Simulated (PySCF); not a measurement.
PySCF was given this input, in which one Si–Cl bond (to the second chlorine listed) is stretched far beyond its equilibrium length:
```python
from pyscf import gto, scf, mcscf
import numpy

mol = gto.Mole()
mol.atom = '''
    Si    0.317248    0.033231   -0.036812
    Cl    0.862087   -0.710477    1.785856
    Cl    0.427189    4.907480    0.477753
    Cl    1.839199   -0.430628   -1.309052
    Si   -1.752124   -0.764560   -0.774459
    N    -3.086084   -0.395332    0.242130
    H    -2.082893   -0.159713   -2.065189
    H    -1.723309   -2.225933   -0.841670
    H    -3.179481   -0.854237    1.134226
    H    -3.417289    0.553751    0.310822
'''
mol.basis = 'sto-3g'
mol.charge = 0
mol.spin = 0
mol.verbose = 4
mol.build()

mf = scf.RHF(mol)
mf.kernel()
mc = mcscf.CASSCF(mf, 3, 2)
mc.fix_spin_(ss=0.0)
mc.kernel()
occ = numpy.linalg.eigvalsh(mc.fcisolver.make_rdm1(mc.ci, mc.ncas, mc.nelecas))[::-1]
ss = mc.fcisolver.spin_square(mc.ci, mc.ncas, mc.nelecas)[0]
print('natural occupations', occ.round(4), ' <S^2>', round(ss, 4))
```

### Question
What does this run give for the SCF-reference Mulliken (on the basis functions themselves) charges in atom order, SCF-reference HOMO energy, nuclear repulsion energy, SCF-reference dipole moment, SCF-reference HOMO-LUMO gap, natural occupations of the active orbitals?

### Answer

The SCF-reference values come from closed-shell RHF, which keeps both electrons of the stretched bond paired in one orbital. Its charges and dipole moment are therefore too ionic, and its orbital energies are no guide to the molecule at equilibrium. The active space instead leaves one electron in each of two orbitals, as in a broken covalent bond.

```
Quantity                                                                                                                                                                         Value
--------------------------------------------------------------------------------  ----------------------------------------------------------------------------------------------------
SCF-reference Mulliken (on the basis functions themselves) charges in atom order  Si1 0.78, Cl2 -0.28, Cl3 -0.55, Cl4 -0.28, Si5 0.76, N6 -0.59, H7 -0.10, H8 -0.10, H9 0.18, H10 0.18
SCF-reference HOMO energy                                                                                                                                                     -4.39 eV
nuclear repulsion energy                                                                                                                                                   522.5895 Eh
SCF-reference dipole moment                                                                                                                                                    12.47 D
SCF-reference HOMO-LUMO gap                                                                                                                                                    3.12 eV
natural occupations of the active orbitals                                                                                                                            1.00, 1.00, 0.00
```
